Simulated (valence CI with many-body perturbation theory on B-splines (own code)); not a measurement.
# Og87+: calculated level list

Level of theory: configuration interaction combined with many-body perturbation theory (CI+MBPT): three valence electrons over a frozen Dirac-Fock core [Ar] 3d10, radial functions for each j: 11 s, 11 p, 10 d, 8 f, 5 g, 2 h, with the one-electron correlation potential Σ1, the two-electron term Σ2, the three-electron term Σ3, Breit, model QED; selected CI, second order for the rest, scaled by the run's own slope (own B-spline code, finite nucleus).

No measured spectrum was set against this ion. As an estimate, large intervals hold to a few tenths of a per cent, small ones and those within an open d or f shell to about a per cent. The list stops below the first excitations out of the core. The start configuration was taken from a lighter ion of the sequence.

Levels 46 to 60 of 60, with energies above the lowest level, (4s^2 4p1/2) J=1/2. "Leading %" is the weight of the configuration and term that name the level; weights of strongly mixed levels are sums over their largest components and can fall short. In the jj column 3d3/2^4 stands for four electrons in 3d with j = 3/2. Lifetimes count E1, E2, E3, M1 and M2 decay at the calculated energies, and are blank where another channel may lead or the interval is too uncertain; long ones can be off by a factor of two.

```tsv
No.	Configuration	Term	J	E (eV)	Leading %	Second component	Leading jj	Lifetime
46	4s.4p.4d	4F°	9/2	3391.1	100		4s 4p3/2 4d5/2 (100 %)	55.0 ps
47	4p2.4d	2F	5/2	3403.9	47	41 % 4p2.4d 4F	4p1/2 4p3/2 4d3/2 (98 %)	27.2 fs
48	4p2.4d	4F	3/2	3408.5	42	25 % 4p2.4d 4D	4p1/2 4p3/2 4d3/2 (100 %)	20.4 fs
49	4p2.4d	4D	1/2	3409.3	80	16 % 4p2.4d 2P	4p1/2 4p3/2 4d3/2 (100 %)	20.2 fs
50	4s.4p.4d	2D°	5/2	3412.0	45	40 % 4s.4p.4d 4P°	4s 4p3/2 4d5/2 (100 %)	74.9 fs
51	4p2.4d	2G	7/2	3416.3	57	24 % 4p2.4d 2F	4p1/2 4p3/2 4d3/2 (99 %)	20.8 fs
52	4s.4p.4d	2F°	7/2	3421.0	49	37 % 4s.4p.4d 4D°	4s 4p3/2 4d5/2 (99 %)	103 fs
53	4s.4p.4d	2D°	3/2	3424.1	46	34 % 4s.4p.4d 2P°	4s 4p3/2 4d5/2 (99 %)	93.5 fs
54	4s.4p.4d	2F°	7/2	3434.8	62	30 % 4s.4p.4d 4D°	4s 4p3/2 4d5/2 (100 %)	16.6 fs
55	4p2.4d	2D	3/2	3441.4	41	27 % 4p2.4d 2P	4p1/2 4p3/2 4d3/2 (97 %)	8.74 fs
56	4p2.4d	2D	5/2	3442.9	37	18 % 4p2.4d 2F	4p1/2 4p3/2 4d3/2 (97 %)	9.29 fs
57	4s.4p.4d	2P°	1/2	3444.5	82	9 % 4s.4p.4d 4D°	4s 4p3/2 4d5/2 (99 %)	201 fs
58	4p2.4d	2P	1/2	3444.9	38	33 % 4p2.4d 4P	4p1/2 4p3/2 4d3/2 (96 %)	9.94 fs
59	4s.4p.4d	2P°	3/2	3451.0	72	12 % 4s.4p.4d 4P°	4s 4p3/2 4d5/2 (100 %)	16.1 fs
60	4s.4p.4d	2D°	5/2	3456.4	60	23 % 4s.4p.4d 2F°	4s 4p3/2 4d5/2 (99 %)	16.4 fs
```

The run behind this took 52 s (wall time) on one thread of Intel Xeon Platinum 8488C (Sapphire Rapids). The host was shared, so the time is rough.
